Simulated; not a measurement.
Cm III, 94 electrons, occupied as [Rn] 5f8 (the NIST ground configuration).

All-electron calculation, scalar-relativistic Kohn-Sham, exchange-only B88, spin-polarised, spherical densities, finite nucleus; open shells are filled with parallel spins first (spin-orbit coupling, left out, can overturn this in heavy ions); Fermi nuclear charge, rms radius 5.8153 fm. Program: a radial shooting solver on a logarithmic mesh with Libxc functionals.

Energy parts (hartree):
total: -31194.9683
kinetic: 37334.0967
electron-nucleus: -79520.9837
Hartree: 11497.7764
exchange: -505.8577

Orbitals (lengths in bohr, moments of r in powers of bohr):
orbital  occ.  eigenvalue (hartree)       <r^4>      <r>      <r^2>
1s up       1             -4730.386   1.557e-07  0.01280  0.0002317
1s down     1             -4730.386   1.557e-07  0.01280  0.0002317
2s up       1             -899.5967  0.00002086  0.05371   0.003441
2s down     1             -899.5961  0.00002086  0.05371   0.003441
2p up       3             -736.2978  0.00001984  0.05064   0.003148
2p down     3             -736.2972  0.00001984  0.05064   0.003148
3s up       1             -230.5552   0.0007340   0.1387    0.02205
3s down     1             -230.5302   0.0007339   0.1387    0.02205
3p up       3             -185.6659   0.0009043   0.1439    0.02404
3p down     3             -185.6396   0.0009041   0.1439    0.02404
3d up       5             -149.1246   0.0007023   0.1312    0.02009
3d down     5             -149.1040   0.0007021   0.1312    0.02009
4s up       1             -60.48773     0.01450   0.2989     0.1008
4s down     1             -60.47137     0.01450   0.2989     0.1008
4p up       3             -45.84239     0.02057   0.3238     0.1190
4p down     3             -45.82868     0.02056   0.3238     0.1190
4d up       5             -31.94928     0.02552   0.3351     0.1291
4d down     5             -31.93400     0.02548   0.3351     0.1291
4f up       7             -17.54949     0.02744   0.3276     0.1251
4f down     7             -17.52510     0.02734   0.3275     0.1249
5s up       1             -14.02367      0.2484   0.6142     0.4216
5s down     1             -13.93964      0.2459   0.6127     0.4195
5p up       3              -9.40917      0.4155   0.6938     0.5401
5p down     3              -9.29905      0.4107   0.6917     0.5369
5d up       5              -4.78104      0.8278   0.8078     0.7410
5d down     5              -4.64719      0.8207   0.8052     0.7366
5f up       7              -0.62586       8.719    1.260      1.964
5f down     1              -0.49292       12.66    1.323      2.231
6s up       1              -2.44704       6.030    1.353      2.046
6s down     1              -2.31397       6.332    1.366      2.089
6p up       3              -1.36275       15.66    1.693      3.227
6p down     3              -1.26337       17.30    1.729      3.372
6d up       0              -0.47110       126.2    2.733      8.637
6d down     0              -0.42820       162.0    2.895      9.727
7s up       0              -0.53832       243.2    3.408      12.95
7s down     0              -0.51179       273.5    3.507      13.72
7p up       0              -0.35351       730.4    4.485      22.46
7p down     0              -0.33782       832.5    4.633      23.97

The highest occupied level is 5f down at -13.413 eV. The configuration is held as typed, so some empty levels lie below it. The spin density at the nucleus is -22.74 e/bohr^3 (1s 0.04, 2s -2.50, 3s -19.42, 4s 18.20, 5s -80.06, 6s 60.99). The density falls to 0.001 e/bohr^3 at r = 3.67 bohr. For comparison, the ionisation energy in NIST's Atomic Spectra Database is 20.1 eV (semi-empirical). In exact Kohn-Sham theory the highest level is minus the ionisation energy, but local and semilocal functionals leave it too shallow, through self-interaction and a potential that decays too fast; potentials with the right tail come closer. Spin moment in Bohr magnetons: 6. The electron density at the nucleus is 9.655e+06 e/bohr^3 (large components only).

Timing: the calculation behind this needed 0.4 s on one thread (processor not recorded).
